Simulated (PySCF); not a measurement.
C₂H₉FOSi₂, SMILES [C@H](C)([Si@H](O)F)[SiH3]. Heavy atoms are numbered as in [CH3:1][C@H:2]([SiH3:3])[Si@H:4]([OH:5])[F:6]. Hydrogens are named by the atom that carries them.

Coordinates come from a B3LYP-D3(BJ)/def2-SVP optimisation. The structure was generated by enumeration; whether it is a known compound was not checked. One conformer was computed; it need not be the lowest.

All values below come from PBE/def2-TZVP run with PySCF.

Atomic charges (e), one atom of each kind:

```json
[
 {"atom": "C1 (CH3)", "IAO": "-0.42", "meta-Löwdin": "-0.34"},
 {"atom": "C2 (CH)", "IAO": "-0.69", "meta-Löwdin": "-0.55"},
 {"atom": "Si3 (SiH3)", "IAO": "0.56", "meta-Löwdin": "0.43"},
 {"atom": "Si4 (SiH)", "IAO": "1.35", "meta-Löwdin": "1.20"},
 {"atom": "O5 (OH)", "IAO": "-0.77", "meta-Löwdin": "-0.72"},
 {"atom": "F6", "IAO": "-0.52", "meta-Löwdin": "-0.49"},
 {"atom": "H on C1", "IAO": "0.15", "meta-Löwdin": "0.12"},
 {"atom": "H on C2", "IAO": "0.17", "meta-Löwdin": "0.14"},
 {"atom": "H on Si3", "IAO": "-0.11", "meta-Löwdin": "-0.08"},
 {"atom": "H on Si4", "IAO": "-0.17", "meta-Löwdin": "-0.13"},
 {"atom": "H on O5", "IAO": "0.37", "meta-Löwdin": "0.35"}
]
```

Computed Mayer and Wiberg (Löwdin basis) orders of the bonds:
| bond | Mayer | Wiberg |
|---|---|---|
| C1–C2 | 0.96 | 1.26 |
| C2–Si3 | 0.98 | 1.12 |
| C2–Si4 | 0.98 | 1.08 |
| Si4–O5 | 1.25 | 1.71 |
| Si4–F6 | 1.11 | 1.68 |
